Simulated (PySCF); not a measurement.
Mapped SMILES: `[F:1][C:2]([F:3])([Cl:4])[CH2:5][BH:6][Cl:7]`. Hydrogens are named by the atom that carries them.

Geometry: PBE0-D3(BJ)/def2-SVP; GIAO absolute shieldings from PySCF 2.14, gas phase, non-relativistic, averaged over equivalent atoms.

At PBE0/STO-3G (46 basis functions, 3.7 s wall time on 1 thread of an Arm Neoverse V1, shared host):
```csv
atoms,σ (ppm)
F1/F3,355.9
C2,129.3
C5,205.2
Cl7,903.7
Cl4,920.9
B6,52.5
H(B6),25.63
H(C5),30.34
```

Task: What do these become at BP86/pcSseg-1?

Result: 
| atoms | σ at BP86/pcSseg-1 | change |
| --- | --- | --- |
| F1/F3 | 211.7 | -144.2 |
| C2 | 37.2 | -92.1 |
| C5 | 128.1 | -77.1 |
| Cl7 | 592.5 | -311.2 |
| Cl4 | 543.2 | -377.7 |
| B6 | 20.6 | -31.9 |
| H(B6) | 24.12 | -1.51 |
| H(C5) | 28.72 | -1.62 |

The largest change is at Cl4 (chlorine bonded to C). Cost: 148 basis functions, 18 s wall time on 1 thread of an Arm Neoverse V1, shared host.

A carbon bonded to boron is broadened by the quadrupolar boron nucleus and is often missing from a measured spectrum. Carbons that carry Cl, above all several Cl atoms, come out too deshielded, partly because spin–orbit coupling is missing.
